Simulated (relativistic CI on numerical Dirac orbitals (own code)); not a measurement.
**Radial parameters of Fm C**

Method of calculation: Dirac equation for one electron, model QED (radiative potential, 1s self-energy scaled to tabulated hydrogen-like ionisation energies) (own radial code, finite nucleus).

Slater integrals F^k, G^k are unscaled and averaged over j, outside the closed core (none); ζ comes from projecting the Hamiltonian with its Breit term on Σ l·s of the shell.

- 2p: ζ(2p) = 3.7094e+07 cm⁻¹; <r>(2p) = 0.04375, <r^2>(2p) = 0.00238 (bohr units).
- 3p: ζ(3p) = 1.1065e+07 cm⁻¹; <r>(3p) = 0.1123, <r^2>(3p) = 0.0148 (bohr units).
- 3d: ζ(3d) = 1.5902e+06 cm⁻¹; <r>(3d) = 0.1003, <r^2>(3d) = 0.01159 (bohr units).

Averages of the first 10 configurations, taken without configuration mixing, which lowers the lowest level and can move excited configurations by several eV; other configurations of the list can lie among them:

| Configuration | Parity | States | Average energy above the lowest level (eV) |
| --- | --- | --- | --- |
| 1s | even | 2 | 0 |
| 2s | even | 2 | 118829 |
| 2p | odd | 6 | 123295 |
| 3s | even | 2 | 142950 |
| 3p | odd | 6 | 144283 |
| 3d | even | 10 | 145261 |
| 4s | even | 2 | 151084 |
| 4p | odd | 6 | 151638 |
| 4d | even | 10 | 152047 |
| 4f | odd | 14 | 152187 |

Timing: a run of the calculation behind this took 1.8 s of wall time on one thread (processor not recorded).
